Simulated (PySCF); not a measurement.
C8H10 (charge +1 and doublet state).
SMILES with atom numbers: `[CH2:1]=[C:2]1[CH2:3][CH:4]=[CH:5][C:6]([CH2+:7])[CH2:8]1` (hydrogens: H9, H10 on C1; H11, H12 on C3; H13 on C4; H14 on C5; H15, H16 on C7; H17, H18 on C8)

Geometry (GFN2-xTB, Å), atoms numbered from 1 in this order:
```
atom  x, y, z in Å
C1     2.2154   -0.9219   -0.7236
C2     1.1776   -0.2611   -0.1965
C3     1.1498    1.2245   -0.0981
C4    -0.1888    1.8186   -0.2521
C5    -1.3016    1.0610   -0.4391
C6    -1.2795   -0.3607   -0.3009
C7    -2.3264   -1.1289   -0.6903
C8    -0.0446   -0.9522    0.3295
H9     2.2036   -1.9909   -0.8534
H10    3.1225   -0.4172   -1.0137
H11    1.8568    1.6899   -0.7956
H12    1.5241    1.5264    0.8956
H13   -0.2496    2.8973   -0.2715
H14   -2.2259    1.5261   -0.7525
H15   -2.2714   -2.2051   -0.6901
H16   -3.2636   -0.6922   -0.9951
H17    0.0030   -2.0273    0.1612
H18   -0.1103   -0.7799    1.4096
```

The hyperfine couplings belong to this conformer and change with its torsions.

Theory: UKS B3LYP, pcH-1 on C H, non-relativistic, mean-field spin-orbit, GIAO in PySCF. Isolated species at its GFN2-xTB geometry (one conformer only). Couplings are sensitive to structure, and on GFN2-xTB geometries they can be far from those on DFT ones, by a factor of two or more for some ions and for spin on atoms past the first row. No stability test was run, so a lower SCF solution isn't excluded.

Principal values of hyperfine tensors in MHz (contact and dipolar terms together), for some of the nuclei:

```tsv
atom	isotope	A1	A2	A3
H12	1H	151.03	152.80	161.52
H11	1H	51.18	52.88	60.38
C7	13C	-4.66	-4.34	107.53
H15	1H	-44.79	-29.81	-7.37
H16	1H	-43.62	-29.67	-7.35
C6	13C	-26.49	-17.26	-5.95
C4	13C	-6.78	-5.31	59.17
H13	1H	-24.23	-16.97	-1.44
```

Give the isotropic coupling of each nucleus in MHz and in mT (g = 2.0026), and the anisotropic part.

a_iso = (A1 + A2 + A3)/3, Ti = Ai − a_iso; 1 mT corresponds to 28.029 MHz.

| atom | a_iso (MHz) | a_iso (mT) | T1 | T2 | T3 |
| --- | --- | --- | --- | --- | --- |
| H12 | 155.12 | 5.534 | -4.09 | -2.32 | 6.41 |
| H11 | 54.81 | 1.956 | -3.64 | -1.93 | 5.57 |
| C7 | 32.84 | 1.172 | -37.51 | -37.19 | 74.69 |
| H15 | -27.32 | -0.975 | -17.47 | -2.49 | 19.96 |
| H16 | -26.88 | -0.959 | -16.74 | -2.79 | 19.53 |
| C6 | -16.57 | -0.591 | -9.92 | -0.70 | 10.61 |
| C4 | 15.70 | 0.560 | -22.47 | -21.00 | 43.48 |
| H13 | -14.21 | -0.507 | -10.02 | -2.76 | 12.78 |

What spin density at the nucleus of C6 lies behind its contact coupling (g_N = 1.40482)?

a_FC = (2μ0/3) gₑ μB g_N μN ρ(0)/(2S·h) = 800.24 MHz × g_N × ρ(0)/(2S), with ρ in bohr⁻³. With a_FC = -16.57 MHz and 2S = 1, ρ(0) = -0.01474 bohr⁻³.

H18 (1H, g_N = 5.58569) isn't in the table. Its spin density at the nucleus is -0.004192 bohr⁻³. What is its contact coupling?

By the same relation, a_FC = -18.74 MHz. Its full tensor has the principal values -20.94, -18.56, -16.71 MHz.

Name the largest traceless tensor T of the table and describe it.

C7: -37.5, -37.2, 74.7 MHz, axial, in the ratio −1:−1:+2, the form that spin in one p orbital centred on that nucleus gives.

In a single crystal, with the field along each principal axis of the tensor of H11 in turn, what first-order splitting does this nucleus give (isotropic g, quadrupole terms neglected)?

2 lines (I = 1/2), spaced by |A_i|/(g × 13.996): 1.83, 1.89, 2.15 mT along the axes of A1, A2 and A3.

The SMILES draws the unpaired electron on C6; the largest computed Mulliken spin population is on C7 (0.47 against 0.00).

The PySCF run behind this (18 atoms in its input) took 70 s on one thread of Arm Neoverse V2, with a peak memory of 1.1 GiB. The host was shared with other jobs, which can slow a run.
